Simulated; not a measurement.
Trial structure: [Hf(OH)4]+, multiplicity 4.

```xyz
9

Hf    -0.0057    -0.2125    -0.0323
O      1.5500    -0.4306    -1.1118
H      2.1494     0.3109    -1.1018
O      0.4505    -0.0053     1.7614
H      0.3688     0.9200     2.0136
O     -0.5903     1.4595    -0.5964
H     -1.1193     1.3831    -1.4563
O     -1.3102    -1.5068    -0.1556
H     -1.4931    -1.9182     0.6791
```
Charge +1, spin multiplicity 4.

Method: PBE0/def2-TZVP with def2 ECPs, unrestricted as run.

After 35 energy evaluations the energy has fallen by 4.69 eV and the shape distorts, and the centre stays four-coordinate with largest angles of 162° and 121°. All Hf–O and O–H bonds are kept. The Hf···H contacts, inside the distance cutoff in the trial structure but not real bonds, lengthen: Hf1···H3 (2.46 → 2.87 Å), Hf1···H5 (2.37 → 2.85 Å), Hf1···H7 (2.41 → 2.85 Å), Hf1···H9 (2.37 → 2.83 Å). The end point (Cs): minimum.

Final geometry:
Bonds (Å): Hf1–O2 2.277, Hf1–O4 2.062, Hf1–O6 2.062, Hf1–O8 1.875, O2–H3 0.976, O4–H5 0.970, O6–H7 0.970, O8–H9 0.957; angles (°): O2–Hf1–O4 61.1, O2–Hf1–O6 61.1, O2–Hf1–O8 161.8, O4–Hf1–O6 118.5, O4–Hf1–O8 120.7, O6–Hf1–O8 120.7, Hf1–O2–H3 118.2, Hf1–O4–H5 137.7, Hf1–O6–H7 137.6, Hf1–O8–H9 174.9.

At this level the state lies 4.64 eV above the end found at multiplicity 2. At the end point <S²> = 3.77. Spin–orbit coupling is left out, which matters for heavy atoms. Bonds are judged by distance (1.2 times the sum of covalent radii, 1.32 for bridging hydrogen, 1.5 where pieces are held stiffly; atoms across a flat four-ring of two O, N, S or halogen bridges, and doubly bridged s-block atoms, are not joined).
